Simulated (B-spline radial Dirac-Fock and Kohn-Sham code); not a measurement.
The computed values come from a B-spline atomic structure program: Dirac-Fock ΔSCF + Breit + QED. No correlation.

Question: Identify the element and charge state from the binding energies below (tabulated ground configuration; the least bound level is included).

| level | binding energy (eV) |
| --- | --- |
| M2 | 6721.5 |
| M5 | 5214.4 |
| N1 | 3022.1 |
| N3 | 2621.2 |
| N4 | 2368.0 |
| N5 | 2320.1 |
| N6,7 | 2030.6 |

Answer: Th⁴³⁺: Z = 90 with 47 electrons, [Kr] 4d10 4f1.

Question: Identify the element and charge state from the binding energies below (tabulated ground configuration; the least bound level is included).

| level | binding energy (eV) |
| --- | --- |
| K | 46889.6 |
| L2 | 8679.9 |
| L3 | 8121.3 |
| M1 | 3136.8 |
| M2 | 2965.6 |
| M3 | 2840.9 |
| M4,5 | 2560.2 |

Answer: Pm³⁶⁺: Z = 61 with 25 electrons, [Ar] 3d7. The hydrogen-like estimate √(E/Ry) = 58.7 for the K level lies 2.3 below Z (screening lowers it, relativity raises it); the outermost level, at 2560.2 eV, fixes the charge.

Question: Identify the element and charge state from the binding energies below (tabulated ground configuration; the least bound level is included).

```
level  binding energy (eV)
    K              32744.8
   L1               6837.9
   L2               6537.2
   L3               6280.8
   M1               2664.8
 M2,3               2528.9
```

Answer: Sb³⁷⁺: Z = 51 with 14 electrons, [Ne] 3s2 3p2. The hydrogen-like estimate √(E/Ry) = 49.1 for the K level lies 1.9 below Z (screening lowers it, relativity raises it); the outermost level, at 2528.9 eV, fixes the charge.

Question: Identify the element and charge state from the binding energies below (tabulated ground configuration; the least bound level is included).

| level | binding energy (eV) |
| --- | --- |
| K | 67898.3 |
| L1 | 13768.3 |
| L2 | 13244.1 |
| L3 | 12056.7 |
| M2 | 4672.3 |
| M3 | 4395.6 |
| M4,5 | 4014.4 |

Answer: Hf⁴⁶⁺: Z = 72 with 26 electrons, [Ar] 3d8. The hydrogen-like estimate √(E/Ry) = 70.6 for the K level lies 1.4 below Z (screening lowers it, relativity raises it); the outermost level, at 4014.4 eV, fixes the charge.

Question: An atom or ion in its tabulated ground configuration has these computed binding energies (the last is its least bound level). Which is it?

```
level  binding energy (eV)
    K             149377.7
   L1              34809.1
   L2              33933.9
   L3              28071.0
   M2              13227.0
   M3              11665.8
 M4,5              11096.8
```

Answer: Fm⁸¹⁺: Z = 100 with 19 electrons, [Ar] 3d1. The hydrogen-like estimate √(E/Ry) = 104.8 for the K level lies 4.8 above Z (screening lowers it, relativity raises it); the outermost level, at 11096.8 eV, fixes the charge.
